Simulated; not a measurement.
CaCl, charge +1, triplet, at a GFN2-xTB geometry of the parent state (such geometries of metal compounds can be far from the true shape) (a higher spin typed on purpose: for a closed-shell molecule this is an excited state); HF/STO-3G run with an electronic-structure code.

Here is a job for the program.
Input:
```yaml
crystal:
  periodic: [false, false, false]
  atoms:
    - {symbol: Ca, position_ang: [-0.00000000, -0.00000000, -1.06248471]}
    - {symbol: Cl, position_ang: [0.00000000, 0.00000000, 1.24998201]}
basis:
  gaussian:
    orbitals: STO-3G
hamiltonian:
  xc: hf
total_charge: 1
magnetization: {spin_polarized: true, initial_magnetization: 2}
```

What the program printed (banner, timings and long lists left out):

```
Functional definition: HF
262 factors; integrals over basis functions are off by at most 2.6e-4 eV
mean field evaluation 1: about -30594.3309 eV, gradient 3.9e0 eV
mean field evaluation 2: about -30594.4181 eV, gradient 3.9e0 eV
mean field evaluation 4: about -30594.7180 eV, gradient 3.8e-1 eV
mean field evaluation 8: about -30594.7230 eV, gradient 1.7e-4 eV
mean field evaluation 16: about -30594.5106 eV, gradient 4.8e-1 eV
mean field evaluation 32: about -30594.2595 eV, gradient 1.1e0 eV
mean field -30594.72300018 eV, -1124.3353324084 hartree, gradient 1.8e-5 eV, S^2 2.000670; 2 other end points of the search recorded, 0 dependent functions left out
reference -30594.72300018 eV, -1124.3353324084 hartree; 19, 17 occupied and 3, 5 virtual orbitals, 262 factors
Total energy: -30594.72300018 eV, -1124.3353324084 hartree
```
